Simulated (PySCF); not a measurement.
Intended: C4H7O2S (SMILES O=S1(=O)C[CH]CC1), doublet, at a GFN2-xTB geometry, CCSD/STO-3G run with PySCF.

PySCF was given this input:
```python
from pyscf import gto, scf, cc

mol = gto.M(
    atom='''
O     0.09106278    1.53420311    1.18974835
S     0.04424297    0.73744679   -0.00744862
O     0.03681543    1.43053766   -1.26709538
C     1.39421370   -0.60325342    0.01719807
C     0.61181611   -1.75290481   -0.34661967
C    -0.71442178   -1.78078576    0.33326260
C    -1.38230980   -0.43297459    0.05270848
H     2.20044727   -0.33651329   -0.65446566
H     1.70599607   -0.55975030    1.05918859
H     0.73022638   -2.22274474   -1.30728258
H    -0.57625530   -1.88028537    1.41446605
H    -1.33270105   -2.60722985   -0.01591740
H    -1.85174291   -0.39270374   -0.92486987
H    -2.06267276   -0.09833611    0.82753832
''',
    basis='sto-3g',
    spin=1,
    verbose=4,
)

mf = scf.UHF(mol)
mf.kernel()

mycc = cc.CCSD(mf)
mycc.max_cycle = 3
mycc.kernel()
print('E(CCSD) = %.10f' % mycc.e_tot)
```

It wrote (shortened):

```
SCF conv_tol = 1e-09
SCF conv_tol_grad = None
SCF max_cycles = 50
direct_scf = True
direct_scf_tol = 1e-13
number electrons alpha = 32  beta = 31
Set gradient conv threshold to 3.16228e-05
init E= -696.499178847093

cycle= 1 E= -693.839730787023  delta_E= 2.66  |g|= 0.583  |ddm|= 3.56
cycle= 2 E= -694.061760074233  delta_E= -0.222  |g|= 0.333  |ddm|= 1.58
cycle= 3 E= -694.138389820069  delta_E= -0.0766  |g|= 0.0652  |ddm|= 0.585
cycle= 4 E= -694.144446199761  delta_E= -0.00606  |g|= 0.0241  |ddm|= 0.17
cycle= 5 E= -694.145570764928  delta_E= -0.00112  |g|= 0.00972  |ddm|= 0.0852
cycle= 6 E= -694.14580017071  delta_E= -0.000229  |g|= 0.00493  |ddm|= 0.0403
cycle= 7 E= -694.14588002017  delta_E= -7.98e-05  |g|= 0.00338  |ddm|= 0.0226
cycle= 8 E= -694.145935817631  delta_E= -5.58e-05  |g|= 0.00215  |ddm|= 0.0239
cycle= 9 E= -694.145964584968  delta_E= -2.88e-05  |g|= 0.00122  |ddm|= 0.0209
cycle= 10 E= -694.145975440086  delta_E= -1.09e-05  |g|= 0.00043  |ddm|= 0.017
cycle= 11 E= -694.145976427366  delta_E= -9.87e-07  |g|= 0.000162  |ddm|= 0.00533
cycle= 12 E= -694.145976505281  delta_E= -7.79e-08  |g|= 6.74e-05  |ddm|= 0.00119
cycle= 13 E= -694.145976517184  delta_E= -1.19e-08  |g|= 2.92e-05  |ddm|= 0.000331
cycle= 14 E= -694.145976519804  delta_E= -2.62e-09  |g|= 1.56e-05  |ddm|= 0.000161
cycle= 15 E= -694.145976520661  delta_E= -8.58e-10  |g|= 9.12e-06  |ddm|= 8.71e-05
Extra cycle  E= -694.145976520845  delta_E= -1.84e-10  |g|= 7.19e-06  |ddm|= 2.63e-05
converged SCF energy = -694.145976520845  <S^2> = 0.80557265  2S+1 = 2.0548213

******** <class 'pyscf.cc.uccsd.UCCSD'> ********
CC2 = 0
CCSD nocc = (np.int64(32), np.int64(31)), nmo = (46, 46)
max_cycle = 3
direct = 0
conv_tol = 1e-07
conv_tol_normt = 1e-06
diis_space = 6
diis_start_cycle = 0
diis_start_energy_diff = 1e+09
Init t2, MP2 energy = -0.31494519381307
Init E_corr(UCCSD) = -0.314945193883128
cycle = 1  E_corr(UCCSD) = -0.353740822517215  dE = -0.0387956286  norm(t1,t2) = 0.164104
cycle = 2  E_corr(UCCSD) = -0.381577027609611  dE = -0.0278362051  norm(t1,t2) = 0.0609237
cycle = 3  E_corr(UCCSD) = -0.383389262821136  dE = -0.00181223521  norm(t1,t2) = 0.0437576
UCCSD not converged
E(UCCSD) = -694.529365783666  E_corr = -0.3833892628211359
E(CCSD) = -694.5293657837
```

**Question.** What went wrong, and how is it mended?

**Answer.** mycc.max_cycle is too small. The run doesn't converge: `UCCSD not converged`. Mend: leave the default.
```diff
 mycc = cc.CCSD(mf)
-mycc.max_cycle = 3
 mycc.kernel()
```
The mended run converges to -694.53934 Eh.
